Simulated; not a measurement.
La+, configuration [Xe] 5d1 6s1 (not the ground configuration).

Method: scalar-relativistic Kohn-Sham, SOGGA, spin-polarised, spherical densities, finite nucleus; open shells are filled with parallel spins first (spin-orbit coupling, left out, can overturn this in heavy ions); Fermi nuclear charge, rms radius 4.855 fm; computed with a radial shooting solver on a logarithmic mesh with Libxc functionals.

Energy parts (hartree):
part                       energy
total                  -8489.0094
kinetic                 8978.2813
electron-nucleus      -20535.4701
Hartree                 3267.4167
exchange-correlation    -199.2373

Orbitals (lengths in bohr, moments of r in powers of bohr; r(90%) holds 90 % of the orbital's charge):
\begin{tabular}{lrrrrr}
orbital & occ. & eigenvalue (hartree) & <r> & <r^2> & r(90%) \\ \hline
1s up & 1 & -1423.517 & 0.02508 & 0.0008543 & 0.0452 \\
1s down & 1 & -1423.517 & 0.02508 & 0.0008543 & 0.0452 \\
2s up & 1 & -226.8001 & 0.1075 & 0.01363 & 0.166 \\
2s down & 1 & -226.7988 & 0.1075 & 0.01363 & 0.166 \\
2p up & 3 & -203.3383 & 0.09426 & 0.01085 & 0.153 \\
2p down & 3 & -203.3373 & 0.09426 & 0.01085 & 0.153 \\
3s up & 1 & -48.66726 & 0.2853 & 0.09302 & 0.419 \\
3s down & 1 & -48.66640 & 0.2853 & 0.09302 & 0.419 \\
3p up & 3 & -41.17374 & 0.2833 & 0.09303 & 0.424 \\
3p down & 3 & -41.17282 & 0.2833 & 0.09303 & 0.424 \\
3d up & 5 & -30.39513 & 0.2600 & 0.07975 & 0.407 \\
3d down & 5 & -30.39394 & 0.2600 & 0.07975 & 0.407 \\
4s up & 1 & -9.99062 & 0.6544 & 0.4830 & 0.940 \\
4s down & 1 & -9.98837 & 0.6544 & 0.4830 & 0.940 \\
4p up & 3 & -7.55287 & 0.6933 & 0.5464 & 1.01 \\
4p down & 3 & -7.55067 & 0.6933 & 0.5463 & 1.01 \\
4d up & 5 & -4.02441 & 0.7679 & 0.6838 & 1.15 \\
4d down & 5 & -4.02192 & 0.7677 & 0.6834 & 1.15 \\
5s up & 1 & -1.64698 & 1.560 & 2.732 & 2.24 \\
5s down & 1 & -1.63233 & 1.552 & 2.702 & 2.22 \\
5p up & 3 & -1.04195 & 1.807 & 3.696 & 2.63 \\
5p down & 3 & -1.02069 & 1.790 & 3.621 & 2.60 \\
5d up & 1 & -0.32605 & 2.772 & 8.980 & 4.27 \\
5d down & 0 & -0.28530 & 2.692 & 8.458 & 4.13 \\
6s up & 1 & -0.32105 & 3.986 & 17.77 & 5.72 \\
\end{tabular}

The highest occupied level is 6s up at -8.736 eV. Summed over all electrons, <r^2> = 66.85 bohr^2, which gives a Langevin (diamagnetic) susceptibility term of -52.9 x 10^-6 cm^3/mol.

Cost: the run behind this took 0.24 s of wall time on one thread (processor not recorded).
